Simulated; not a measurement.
Problem. The plutonium ion Pu5+ is in [Rn] 5f3. Method: non-relativistic Kohn-Sham, PBE, spin-polarised, spherical densities, point nucleus; computed with a radial shooting solver on a logarithmic mesh with Libxc functionals. Open shells are filled with parallel spins first. One electron is removed from 5f, 6s, 5d, 6p in turn, with full relaxation. Which removal costs least, and what does each cost?

Solution. 5f 77.329 eV; 6p 77.892 eV; 6s 94.410 eV; 5d 183.32 eV. The 5f electron leaves first.

Run times: 5 timed runs behind this took 0.24 to 0.3 s of wall time each (median 0.27 s), on one thread (processor not recorded).
